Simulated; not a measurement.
Two structures of C2H9NSi, closed shell, reached by relaxing down either side of one saddle point (PBE0-D4/def2-TZVP). Energies are electronic, without zero-point energy. Basis: def2-TZVPP and def2-QZVPP; cores frozen in the correlated methods. Extrapolation: Hartree–Fock as exp(−7.88 √X), correlation as X^−2.97. First:

```
13
angstrom
Si -0.9084 -0.8420 1.0940
C 0.9855 -0.7011 1.4079
H -0.4588 -1.0921 -1.3563
N -0.8237 -0.2890 -0.8518
C -0.1007 0.9326 -1.2347
H -1.2743 0.6055 1.4396
H 1.4632 0.2515 1.1629
H 1.5346 -1.5094 0.9133
H 1.1286 -0.8580 2.4832
H -1.8006 -0.2173 -1.1205
H -0.4994 1.7603 -0.6501
H -0.1972 1.1478 -2.3021
H 0.9513 0.8114 -0.9851
```

Second:

```xyz
13
angstrom
Si -0.6780 -0.6214 0.6070
C 1.0413 -0.8531 1.2948
H -1.4104 -1.9148 0.5229
N -0.6229 -0.0133 -1.0017
C -0.0652 1.2749 -1.3514
H -1.4227 0.2660 1.5572
H 1.5812 0.0958 1.3468
H 1.6203 -1.5424 0.6766
H 0.9901 -1.2559 2.3099
H -1.3563 -0.3120 -1.6244
H -0.7598 2.1131 -1.2028
H 0.2634 1.2895 -2.3947
H 0.8190 1.4737 -0.7401
```

Task: Which bonds change from the first to the second?

Result: CH₄Si ([CH3][SiH]) + CH₅N ([CH3][NH2]) → C₂H₉NSi (CN[SiH2]C); bonds formed: Si1–H3; dative contacts that become bonds: Si1–N4; bonds broken: H3–N4.

Task: Give the saddle point's structure and its height above each. (To be estimated.)

Result: The calculation gives: 1.536 eV above the first and 3.207 eV above the second (CCSD(T) at an estimated basis limit (MP2 extrapolated from triple and quadruple zeta, plus CCSD(T) − MP2 in triple zeta)).
Si1  (-0.816, -0.864, 0.860)
C2  (0.976, -0.611, 1.387)
H3  (-0.879, -1.392, -0.689)
N4  (-0.861, -0.048, -0.837)
C5  (0.055, 0.949, -1.374)
H6  (-1.623, -0.007, 1.807)
H7  (1.248, 0.445, 1.478)
H8  (1.669, -1.097, 0.697)
H9  (1.123, -1.072, 2.368)
H10  (-1.811, 0.072, -1.167)
H11  (-0.134, 1.938, -0.940)
H12  (-0.026, 1.019, -2.462)
H13  (1.079, 0.668, -1.128)
(Å)

The T1 diagnostic stays at or below 0.013. The restricted Hartree–Fock reference is unstable towards an unrestricted one at one or more of these structures.

Losses and insertions of silylenes and their heavier kin drive the gas-phase chemistry of silicon and germanium vapour deposition.

Labels in which every atom is bracketed show which atoms are joined, not bond orders.

For scale, one of the runs: CCSD(T)/def2-TZVPP, 261 basis functions (an equivalent command: `dft run in.yaml --threads 4`). The run took 2.1 min on 4 CPU threads (shared host), with 6.2 GiB of host memory at its peak.
